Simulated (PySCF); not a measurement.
Species: C₅H₇O₃PSi.
Geometry (PBE0-D3(BJ)/def2-SVP, Å), atoms numbered from 1 in this order:
```xyz
17
C5H7O3PSi angstrom
C     -3.8765    0.0909    0.2356
O     -2.5824   -0.4777    0.1598
C     -1.5627    0.3790    0.2815
O     -1.6852    1.5624    0.4569
C     -0.2766   -0.3338    0.1660
O      0.8042    0.4492    0.2878
C      1.9568   -0.2377    0.1634
Si     3.5464    0.7547    0.3292
C      1.7689   -1.5769   -0.0549
P      0.0483   -2.0013   -0.1106
H     -4.0486    0.5437    1.2236
H     -4.5827   -0.7300    0.0673
H     -4.0078    0.8699   -0.5300
H      4.6741   -0.1933    0.1029
H      3.6380    1.3449    1.6958
H      3.5755    1.8454   -0.6869
H      2.5955   -2.2774   -0.1794
```

All values: PBE0/pcSseg-1 (PySCF, non-relativistic), on one gas-phase PBE0-D3(BJ)/def2-SVP geometry that isn't relaxed in the solvent. The solvent is an IEF-PCM continuum (Bondi radii, 1.10 Å for H, scaled by 1.2). Specific hydrogen bonds and non-electrostatic terms are outside this model.

Gas phase at PBE0/pcSseg-1: HOMO -7.32 eV, LUMO -2.10 eV, dipole 1.53 D.

**Question.** What does the continuum do to the energy, the frontier levels and the dipole at PBE0/pcSseg-1 in cyclohexane and water?

**Answer.** 
```tsv
solvent	ε	E(solvent) − E(gas) (kJ/mol)	polarisation term (kJ/mol)	distortion of the solute (kJ/mol)	HOMO (eV)	LUMO (eV)	dipole (D)
cyclohexane	2.017	-9.56	-10.14	0.58	-7.31	-2.11	1.79
water	78.36	-24.58	-28.78	4.20	-7.34	-2.18	2.36
```

The first energy column is the sum of the next two and covers electrostatics alone. From cyclohexane to water the lowering changes by a factor 2.57, Onsager's factor (ε − 1)/(2ε + 1) by 2.43 and ε itself by 38.9.

**Question.** Which radius a makes the point-dipole formula ΔE = −[(ε − 1)/(2ε + 1)]·μ²/a³ give the value in water, with the gas-phase dipole?

**Answer.** μ = 0.602 au and |ΔE| = 0.00936 Eh give a = 1.41 Å; the farthest nucleus lies 4.68 Å from the centroid of the nuclei, so such a sphere wouldn't even hold the nuclei. The formula assumes a rigid point dipole at the centre of a sphere.

**Question.** Give the dipole vector in the frame of the coordinates (D, pointing from negative to positive charge), gas and water.

**Answer.** Gas (0.48, -1.43, -0.24), solvent (0.97, -2.12, -0.35). Its length changes by +54 % and its direction by 6°.

**Question.** Which ESP-fitted charges (PBE0/pcSseg-1) respond most in cyclohexane (means over atoms taken as equivalent)?

**Answer.** 
```csv
atoms,environment,gas (e),solvent (e),change
O4,ester carbonyl oxygen,-0.540,-0.567,-0.027
C3,ester carbonyl carbon,+0.757,+0.779,+0.022
C9,aromatic CH carbon,-0.036,-0.022,+0.014
O2,ester single-bonded oxygen,-0.304,-0.317,-0.013
O6,furan-type oxygen,-0.070,-0.076,-0.006
P10,phosphorus bonded to 2 C,-0.094,-0.100,-0.006
C1,methoxy carbon,-0.260,-0.255,+0.005
H17,aromatic hydrogen,+0.132,+0.136,+0.004
```

**Question.** Which Mayer bond orders change most in cyclohexane?

**Answer.** 
```
  bond  length (Å)    gas  solvent  change
 C3–O4       1.203  1.966    1.950  -0.016
 O2–C3       1.337  1.094    1.102  +0.008
 C1–O2       1.416  0.870    0.864  -0.006
 C3–C5       1.475  0.964    0.969  +0.005
 O6–C7       1.348  1.058    1.054  -0.004
C7–Si8       1.881  0.861    0.857  -0.004
C9–P10       1.773  1.156    1.160  +0.004
 C5–O6       1.340  1.071    1.068  -0.003
```

**Question.** How do the nuclear quadrupole coupling constants eQVzz/h respond in cyclohexane?

**Answer.** 
| nucleus | Q (barn) | gas (MHz) | solvent (MHz) | η gas | η solvent |
| --- | --- | --- | --- | --- | --- |
| 17O at O2 | -0.0256 | -10.44 | -10.34 | 0.45 | 0.44 |
| 17O at O4 | -0.0256 | 9.61 | 9.50 | 0.14 | 0.11 |
| 17O at O6 | -0.0256 | -8.79 | -8.78 | 0.17 | 0.16 |

Time and hardware: 3 timed runs behind this (PBE0/pcSseg-1 NMR shielding; inputs of 17 atoms) took 34 to 37 s of wall time each, on one thread of AMD EPYC 7R43. The hosts were shared with other jobs, which can slow a run.
